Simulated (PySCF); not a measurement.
H3OSi, charge -1, singlet, geometry from GFN2-xTB (a state made from the parent by changing its charge), atoms displaced at random by about 0.02 Å a coordinate; B3LYP/def2-SV(P) (PySCF).

Here is a job for PySCF.
```python
from pyscf import gto, scf, dft
from pyscf.geomopt import geometric_solver

mol = gto.Mole()
mol.atom = '''
    O     1.102486    0.001929   -0.166172
    Si   -0.404780    0.003593    0.067541
    H    -1.092637    1.328578   -0.097517
    H    -0.881112   -0.447751    1.410375
    H    -1.218646   -0.872730   -0.887405
'''
mol.basis = 'def2-sv(p)'
mol.charge = -1
mol.spin = 0
mol.verbose = 3
mol.build()

def method(m):
    mf = dft.RKS(m)
    mf.xc = 'b3lyp'
    return mf

conv, mol_eq = geometric_solver.kernel(method(mol), maxsteps=100, convergence_set='GAU_VERYTIGHT')
print('optimisation converged:', conv)
print(mol_eq.tostring(format='xyz'))
mf = method(mol_eq)
mf.kernel()
```

What the program printed (banner, timings and long lists left out):

```
Custom engine selected.
Bonds will be generated from interatomic distances less than 1.20 times sum of covalent radii
15 internal coordinates being used (instead of 15 Cartesians)
Internal coordinate system (atoms numbered from 1):
Distance 1-2
Distance 2-3
Distance 2-4
Distance 2-5
Angle 1-2-3
Angle 1-2-4
Angle 1-2-5
Angle 3-2-4
Angle 3-2-5
Angle 4-2-5
Translation-X 1-5
Translation-Y 1-5
Translation-Z 1-5
Rotation-A 1-5
Rotation-B 1-5
Rotation-C 1-5
<class 'geometric.internal.Distance'> : 4
<class 'geometric.internal.Angle'> : 6
<class 'geometric.internal.TranslationX'> : 1
<class 'geometric.internal.TranslationY'> : 1
<class 'geometric.internal.TranslationZ'> : 1
<class 'geometric.internal.RotationA'> : 1
<class 'geometric.internal.RotationB'> : 1
<class 'geometric.internal.RotationC'> : 1
> ===== Optimization Info: ====
> Job type: Energy minimization
> Maximum number of optimization cycles: 100
> Initial / maximum trust radius (Angstrom): 0.100 / 0.300
> Convergence Criteria:
> Will converge when all 5 criteria are reached:
>  |Delta-E| < 1.00e-06
>  RMS-Grad  < 1.00e-06
>  Max-Grad  < 2.00e-06
>  RMS-Disp  < 4.00e-06
>  Max-Disp  < 6.00e-06
> === End Optimization Info ===

Geometry optimization cycle 1
Cartesian coordinates (Angstrom)
 Atom        New coordinates             dX        dY        dZ
   O   1.102486   0.001929  -0.166172    0.000000  0.000000  0.000000
  Si  -0.404780   0.003593   0.067541    0.000000  0.000000  0.000000
   H  -1.092637   1.328578  -0.097517    0.000000  0.000000  0.000000
   H  -0.881112  -0.447751   1.410375    0.000000  0.000000  0.000000
   H  -1.218646  -0.872730  -0.887405    0.000000  0.000000  0.000000

WARN: Mole.unit (angstrom) is changed to Bohr

converged SCF energy = -366.412121602172
--------------- RKS_Scanner gradients ---------------
         x                y                z
0 O    -0.0538673035     0.0003373120     0.0066100118
1 Si     0.0265442777     0.0032021629     0.0065287276
2 H     0.0106745696    -0.0121293784    -0.0002816168
3 H     0.0090176406     0.0047600946    -0.0146001287
4 H     0.0076388237     0.0038292483     0.0017660431
----------------------------------------------
cycle 1: E = -366.412121602  dE = -366.412  norm(grad) = 0.0660105
Step    0 : Gradient = 2.952e-02/5.427e-02 (rms/max) Energy = -366.4121216022
[...]
Geometry optimization cycle 2
Cartesian coordinates (Angstrom)
 Atom        New coordinates             dX        dY        dZ
[...]
converged SCF energy = -366.416904144647
Step   92 : Displace = 3.668e-07/7.188e-07 (rms/max) Trust = 4.000e-07 (=) Grad = 2.436e-06/3.571e-06 (rms/max) E (change) = -366.4169041446 (-2.403e-10) Quality = 2.319
converged SCF energy = -366.416904144793
Step   93 : Displace = 5.627e-07/9.306e-07 (rms/max) Trust = 5.657e-07 (+) Grad = 2.481e-06/3.610e-06 (rms/max) E (change) = -366.4169041448 (-1.461e-10) Quality = 0.273
converged SCF energy = -366.416904144727
Step   94 : Displace = 5.136e-07/9.353e-07 (rms/max) Trust = 5.657e-07 (=) Grad = 5.156e-06/8.314e-06 (rms/max) E (change) = -366.4169041447 (+6.526e-11) Quality = -0.085
converged SCF energy = -366.416904145168
Step   95 : Displace = 5.312e-07/8.695e-07 (rms/max) Trust = 4.000e-07 (-) Grad = 2.763e-06/4.054e-06 (rms/max) E (change) = -366.4169041452 (-4.401e-10) Quality = 0.730
converged SCF energy = -366.416904145245
Step   96 : Displace = 5.652e-07/9.706e-07 (rms/max) Trust = 4.000e-07 (=) Grad = 2.641e-06/3.758e-06 (rms/max) E (change) = -366.4169041452 (-7.753e-11) Quality = 0.285
converged SCF energy = -366.416904145364
Step   97 : Displace = 4.635e-07/8.033e-07 (rms/max) Trust = 4.000e-07 (=) Grad = 2.507e-06/3.528e-06 (rms/max) E (change) = -366.4169041454 (-1.187e-10) Quality = 0.272
converged SCF energy = -366.416904145535
Step   98 : Displace = 4.030e-07/6.748e-07 (rms/max) Trust = 4.000e-07 (=) Grad = 3.147e-06/3.959e-06 (rms/max) E (change) = -366.4169041455 (-1.709e-10) Quality = 0.200
[...]
   H  -1.255480  -0.882992  -0.882788   -0.000005 -0.000000  0.000004
converged SCF energy = -366.416904145635
--------------- RKS_Scanner gradients ---------------
         x                y                z
0 O     0.0000026270     0.0000003149     0.0000152769
1 Si    -0.0000002299    -0.0000007224    -0.0000012712
2 H     0.0000017009    -0.0000002247     0.0000029871
3 H    -0.0000023151    -0.0000004753     0.0000030892
4 H     0.0000035254     0.0000001229     0.0000022183
----------------------------------------------
cycle 100: E = -366.416904146  dE = -1.00329e-10  norm(grad) = 1.69392e-05
Step   99 : Displace = 3.700e-07/7.253e-07 (rms/max) Trust = 4.000e-07 (=) Grad = 2.399e-06/3.457e-06 (rms/max) E (change) = -366.4169041456 (-1.003e-10) Quality = 0.699
[...]
Geometry optimization cycle 101
Cartesian coordinates (Angstrom)
 Atom        New coordinates             dX        dY        dZ
   O   1.177510  -0.000739  -0.195862   -0.000007  0.000002 -0.000043
  Si  -0.380138   0.002724   0.040772    0.000000  0.000000 -0.000003
   H  -1.130748   1.352566  -0.094154   -0.000005 -0.000001  0.000016
   H  -0.903966  -0.456607   1.425831    0.000035 -0.000001  0.000010
   H  -1.255503  -0.882993  -0.882769   -0.000023 -0.000000  0.000019
converged SCF energy = -366.416904145816
--------------- RKS_Scanner gradients ---------------
         x                y                z
0 O     0.0000023288     0.0000003170     0.0000152886
1 Si    -0.0000002044    -0.0000007360    -0.0000009551
2 H     0.0000018012    -0.0000002563     0.0000029237
3 H    -0.0000022059    -0.0000004330     0.0000029042
4 H     0.0000036134     0.0000001233     0.0000021478
----------------------------------------------
cycle 101: E = -366.416904146  dE = -1.80933e-10  norm(grad) = 1.68461e-05
Step  100 : Displace = 4.129e-07/6.816e-07 (rms/max) Trust = 4.000e-07 (=) Grad = 2.413e-06/3.394e-06 (rms/max) E (change) = -366.4169041458 (-1.809e-10) Quality = 0.275
[...]
Maximum iterations reached (100); increase --maxiter for more
Geometry optimization failed to converge in 100 iterations
optimisation converged: False
5
XYZ from PySCF
O           1.17750959       -0.00073862       -0.19586179
Si         -0.38013760        0.00272397        0.04077244
H          -1.13074831        1.35256603       -0.09415392
H          -0.90396635       -0.45660715        1.42583114
H          -1.25550318       -0.88299282       -0.88276906
converged SCF energy = -366.416904145826
```

Convergence was not reached.
